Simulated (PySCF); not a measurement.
Al(F)2(OH)(HOMe) (CH5AlF2O2), SMILES OC.[F][Al]([F])[OH] (of its parts, which are bonded in the computed structure), neutral, multiplicity 1.

The structure is a stationary point at TPSSh-D3(BJ)/def2-SVP. The structure was generated by enumeration; whether it is a known compound was not checked. One conformer was computed; it need not be the lowest.

Two levels are set side by side: PBE/def2-TZVP (PySCF) and PBE0/def2-TZVP (PySCF). Same geometry, gas phase. Differences are taken from unrounded values.

```tsv
quantity	PBE0
orbital gap (eV)	8.81
highest occupied level (eV)	-8.89
lowest empty level (eV)	-0.08
dipole moment (D)	4.47
mean polarisability (bohr³)	41.0
```

Problem. What does PBE give, and how far is it from PBE0? (An estimate is asked for; the answer gives what the named calculation found.)

Solution. 
```
quantity                       PBE  PBE minus PBE0
---------------------------  -----  --------------
orbital gap (eV)              6.12           -2.69
highest occupied level (eV)  -7.13            1.76
lowest empty level (eV)      -1.01           -0.93
dipole moment (D)             4.38           -0.08
mean polarisability (bohr³)   43.9             2.8
```

PBE's occupied levels lie high since its potential decays too fast outside the molecule; exact exchange lowers them and widens the gap. PBE's more diffuse valence density responds more strongly to a field. Differences between two approximate levels are no errors against the true value.

Rough cost on one machine, each run with all the roots and properties that it gave: PBE0 against PBE within a factor of 2.
